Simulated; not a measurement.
Si II, 13 electrons, occupied as [Ne] 3s2 3d1 (not the ground configuration). All-electron calculation, non-relativistic Kohn-Sham, LDA (Slater exchange, Perdew-Wang correlation), spin-polarised, spherical densities, point nucleus; open shells are filled with parallel spins first. Program: a radial shooting solver on a logarithmic mesh with Libxc functionals.

Local quantities along the radius. ELF = 1/(1 + alpha^2) is the electron localisation function; alpha = (tau - tau_W)/tau_unif compares the Pauli kinetic energy density with that of the uniform gas (summed over spins).

```
   r/bohr * ELF (the largest magnitude, 1, reaches the edge; | marks zero)
 0.004072 |                                                      *
 0.004666 |                                                      *
 0.005303 |                                                      *
 0.006027 |                                                      *
 0.006905 |                                                      *
 0.007848 |                                                      *
  0.00892 |                                                      *
  0.01014 |                                                      *
  0.01161 |                                                      *
   0.0132 |                                                      *
    0.015 |                                                      *
  0.01719 |                                                      *
  0.01954 |                                                      *
   0.0222 |                                                      *
  0.02544 |                                                      *
  0.02891 |                                                      *
  0.03286 |                                                      *
  0.03735 |                                                      *
  0.04279 |                                                      *
  0.04863 |                                                      *
  0.05527 |                                                      *
  0.06332 |                                                      *
  0.07197 |                                                     *
   0.0818 |                                                     *
  0.09371 |                                                   *
   0.1065 |                                              *
   0.1211 |                                      *
   0.1376 |                           *
   0.1576 |                *
   0.1792 |           *
   0.2036 |           *
   0.2333 |              *
   0.2651 |                      *
   0.3013 |                               *
   0.3452 |                                       *
   0.3924 |                                            *
    0.446 |                                              *
   0.5069 |                                               *
   0.5807 |                                              *
     0.66 |                                            *
   0.7501 |                                       *
   0.8594 |                          *
   0.9768 |            *
     1.11 |     *
    1.272 |    *
    1.446 |         *
    1.643 |                        *
    1.867 |                                   *
    2.139 |                                   *
    2.431 |                           *
    2.763 |                *
    3.166 |        *
    3.598 |    *
     4.09 |   *
    4.686 |  *
    5.325 | *
    6.053 |*
    6.879 |*
    7.881 *
    8.958 *
    10.18 *
    11.66 *
    13.26 *
```

On this mesh the ELF has minima near r = 0.20, 1.3 bohr, which separate the shells, and maxima near 0.51 (0.87), 1.9 (0.66).

Run time: the calculation behind this took 0.1 s on one thread of Arm Neoverse V2. The host was shared with other jobs.
